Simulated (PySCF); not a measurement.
## C₆ coefficients of unlike pairs at LC-wPBE

Calculated with PySCF 2.14 from the dipole response of each species, C₆(A,B) = (3/π) ∫ α_A(iu) α_B(iu) du, in atomic units, from isotropic polarisabilities. For ions this is the dispersion term alone; charge-induced terms of lower order in 1/R come first.

| species | configuration | basis | relativity | α (bohr³) | C₆ (like pair) |
| --- | --- | --- | --- | --- | --- |
| Se+ | [Ar] 3d10 4s2 4p3 (4S) | aug-cc-pVQZ-PP with ECP10MDF (7s6p5d3f2g) | core potential | 14.10 | 86.25 |
| Cu(3+) | [Ar] 3d8 (3F) | aug-cc-pVTZ-PP with one added diffuse shell each of s, p, d, f, g type with ECP10MDF (7s7p6d4f3g) | core potential | 1.591 | 3.619 |
| Cl | [Ne] 3s2 3p5 (2P) | aug-cc-pV(Q+d)Z (7s6p5d3f2g) | none | 14.63 | 92.01 |
| At(2+) | [Xe] 4f14 5d10 6s2 6p3 (4S) | aug-cc-pwCVTZ-PP with ECP60MDF (8s7p6d4f1g) | core potential | 15.65 | 129.4 |

Estimate C₆ for At(2+) with Cl.

The integral gives 108.1. The combination rule 2 C_A C_B / (C_A α_B/α_A + C_B α_A/α_B) gives 108.5 and the geometric mean 109.1.

No spin-orbit coupling is included, so At(2+), close to jj coupling, stand for model states.

The other pairs:

```csv
pair,C₆
"Cu(3+), Se+",14.90
"Cl, Cu(3+)",15.40
"At(2+), Se+",104.6
"Cl, Se+",89.06
"At(2+), Cu(3+)",19.65
```
